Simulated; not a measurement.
The manganese ion Mn+, 24 electrons, occupied as [Ar] 3d4 4s1 5s1 (not the ground configuration).

Calculated with a radial shooting solver on a logarithmic mesh with Libxc functionals: scalar-relativistic Kohn-Sham, XLYP, spin-polarised, spherical densities, finite nucleus; open shells are filled with parallel spins first; Fermi nuclear charge, rms radius 3.7057 fm.

Energy parts (hartree):
part                       energy
total                 -1158.13363
kinetic                1171.04963
electron-nucleus      -2748.15627
Hartree                 471.03920
exchange-correlation    -52.06620

Orbitals (lengths in bohr, moments of r in powers of bohr; r(max) is where P^2 peaks):
orbital  occ.  eigenvalue (hartree)       <r^4>   r(max)     <r^2>      <r>
1s up       1             -237.1154  0.00006397  0.03986  0.004987  0.06089
1s down     1             -237.1130  0.00006396  0.03986  0.004987  0.06089
2s up       1             -28.10728     0.01494   0.2326   0.09241   0.2797
2s down     1             -28.03654     0.01482   0.2324   0.09209   0.2792
2p up       3             -23.92299     0.01156   0.1884   0.07527   0.2473
2p down     3             -23.86827     0.01144   0.1882   0.07492   0.2468
3s up       1              -3.92184       1.083   0.7329    0.8203   0.8436
3s down     1              -3.75017       1.112   0.7342    0.8287   0.8476
3p up       3              -2.76522       1.496   0.7468    0.9301   0.8895
3p down     3              -2.59830       1.565   0.7489    0.9466   0.8966
3d up       4              -0.97103       4.757   0.7377     1.433    1.063
4s up       1              -0.64281       75.85    2.168     6.990    2.481
5s up       1              -0.20338        2220    5.602     39.82    5.982

The highest occupied level is 5s up at -5.534 eV. The electron density at the nucleus is 1.328e+04 e/bohr^3 (large components only). Summed over all electrons, <r^2> = 60.46 bohr^2, which gives a Langevin (diamagnetic) susceptibility term of -47.9 x 10^-6 cm^3/mol.

Run on one thread of a shared host, so times are rough (Arm Neoverse N1): 0.38 s of CPU time, 0.38 s wall, 29 iterations on 2314 mesh points.

Empty levels of this run are not shown, since the potential may be unsettled where no density lies.
